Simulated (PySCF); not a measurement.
C₉H₇ (charge +1).
Cartesian coordinates in Å at the GFN2-xTB level; atoms count from 1:
```xyz
16
C9H7 angstrom
C      3.6129    0.1206    0.0465
C      2.4093    0.0810    0.0287
C      1.0000    0.0343    0.0103
C      0.4221   -1.1572   -0.4640
C     -0.9142   -1.4819   -0.5884
C     -2.0392   -0.7108   -0.2816
C     -2.0883    0.5757    0.2250
C     -1.0251    1.4186    0.5617
C      0.3325    1.1834    0.4716
H      4.6651    0.1549    0.0628
H      1.1336   -1.9170   -0.7683
H     -1.1207   -2.4715   -0.9785
H     -2.9953   -1.1856   -0.4668
H     -3.0781    0.9862    0.3853
H     -1.3066    2.3910    0.9482
H      0.9842    1.9871    0.7964
```

NICS is the negative of the GIAO shielding at a point without a nucleus: at the ring centre (0) and 1 Å above and below it (1); zz is the component along the ring normal. Level: GIAO PBE0/pcSseg-1 (PySCF, non-relativistic, gas phase) on the GFN2-xTB geometry, one conformer.

Ring bond lengths (Å), with Mayer bond orders in brackets: C3–C4 1.407 (1.35), C4–C5 1.381 (1.49), C5–C6 1.398 (1.38), C6–C7 1.384 (1.46), C7–C8 1.398 (1.38), C8–C9 1.381 (1.49), C9–C3 1.407 (1.35).

Task: What do the NICS probes read (ppm)?

Result: 
```tsv
ring	type	NICS(0)	NICS(1), two faces	NICS(1)zz, two faces	rms pucker (Å)	centre to ring atoms, mean (Å)
C3–C4–C5–C6–C7–C8–C9	7-membered carbocycle; formal bonds all aromatic	-4.7	-8.7 / -8.7	-22.1 / -22.1	0.00	1.61
```

Task: What do they say, and how far can they be read as aromaticity?

Result: 
- C3–C4–C5–C6–C7–C8–C9: mean NICS(1)zz -22.1 ppm, shielded. The ring is flat and has no four-coordinate atom; by the NICS criterion it is aromatic.

Task: And the bond-length index? HOMA = 1 − mean of α(R − Ropt)² over the ring bonds, with Krygowski's 1993 parameters (CC: Ropt 1.388 Å, α 257.7 Å⁻²).

Result: 
- C3–C4–C5–C6–C7–C8–C9: HOMA 0.96 = 1 − EN − GEO, with mean bond length 1.393 Å, EN = α(Ropt − mean)² = 0.008 and GEO = α × variance = 0.030. The geometric and the magnetic index point the same way.

Task: What are the shieldings of the ring atoms and their hydrogens in the same run (means over atoms taken as equivalent)?

Result: 
```json
{"atoms": "C3", "environment": "substituted aromatic carbon", "σ isotropic (ppm)": "28.3", "principal values of the symmetric part, first atom (ppm)": "-82.0, 9.4, 157.5"}
{"atoms": "C4 (×2)", "environment": "aromatic CH carbon", "σ isotropic (ppm)": "22.4", "principal values of the symmetric part, first atom (ppm)": "-89.1, 0.9, 155.6"}
{"atoms": "C5 (×2)", "environment": "aromatic CH carbon", "σ isotropic (ppm)": "27.9", "principal values of the symmetric part, first atom (ppm)": "-90.7, 5.1, 169.3"}
{"atoms": "C6 (×2)", "environment": "aromatic CH carbon", "σ isotropic (ppm)": "25.9", "principal values of the symmetric part, first atom (ppm)": "-89.9, -0.1, 167.8"}
{"atoms": "H11 (×2)", "environment": "aromatic hydrogen", "σ isotropic (ppm)": "22.27", "principal values of the symmetric part, first atom (ppm)": "17.9, 20.4, 28.5"}
{"atoms": "H12 (×2)", "environment": "aromatic hydrogen", "σ isotropic (ppm)": "22.49", "principal values of the symmetric part, first atom (ppm)": "18.6, 21.8, 27.1"}
{"atoms": "H13 (×2)", "environment": "aromatic hydrogen", "σ isotropic (ppm)": "22.44", "principal values of the symmetric part, first atom (ppm)": "18.6, 21.8, 26.8"}
```

Timing: the PBE0/pcSseg-1 NMR shielding run behind this (16 atoms in its input) took 27 s (wall time) on one thread of Arm Neoverse V1, with a peak memory of 0.84 GiB. The host was shared with other jobs, which can slow a run.
